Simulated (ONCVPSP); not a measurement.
## Pseudopotential generation for lutetium: ONCV, revPBE, scalar-relativistic.

| Quantity | Value |
| --- | --- |
| Element | lutetium |
| Generator | ONCVPSP 4.0.1 |
| Type | optimised norm-conserving Vanderbilt (ONCV) |
| Functional | revPBE |
| Relativity | scalar-relativistic |
| Frozen core | [Kr] 4d10 |
| Valence charge | 25 |
| Reference configuration | 4f14 5s2 5p6 5d1 6s2 |
| Partial waves | 5s+6s: rc 2.20 bohr, ncon 4, nbas 9, qcut 6.2 1/bohr, 2 projectors; 5p: rc 2.15 bohr, ncon 4, nbas 8, qcut 8.1 1/bohr, 2 projectors, debl 1.1 Ha; 5d: rc 2.95 bohr, ncon 3, nbas 7, qcut 4.6 1/bohr, 2 projectors, debl 1.6 Ha; 4f: rc 1.10 bohr, ncon 4, nbas 9, qcut 14.2 1/bohr, 2 projectors, debl 3.1 Ha |
| Local potential | polynomial inside 1.05 bohr (lpopt 3, dvloc0 -1 Ha) |
| Core correction | none |

In the p channel the program set the typed energies aside and used -1.164, 0.250 Ha.

All-electron outer shells of the reference configuration (revPBE, scalar-relativistic, ld1.x):

```tsv
shell	level (eV)	outermost node (bohr)	outermost maximum (bohr)
4d	-191.93	0.23	0.48
5s	-61.06	0.57	1.04
5p	-31.66	0.61	1.19
4f	-9.61	–	0.47
6s	-4.62	1.41	3.08
5d	-1.70	0.68	1.84
```

**Question.** Does the generator finish with these settings?

**Answer.** Yes, a potential is produced and its reference levels are reproduced.

**Question.** Estimate the cutoffs (Ha) at which the residual kinetic energy of the hardest occupied pseudo-wave falls to 1 and 0.1 mHa per electron.

**Answer.** 95 Ha and 194 Ha.

**Question.** Does the potential have ghost states?

**Answer.** No bound ghost flagged; GHOST(+) flagged for s at 45.4 eV.

**Question.** Which valence shell sets the plane-wave cutoff?

**Answer.** 4f: 95 Ha for 1 mHa per electron, against 11 Ha for 5s.

Its largest configuration-test error is -2.0 meV (4f14 5s2 5p6 5d1 6s1). 3 of 4 tests not solved or not reliable.

Timing: the ONCVPSP run behind this took 5.7 s of wall time on one thread (processor not recorded).
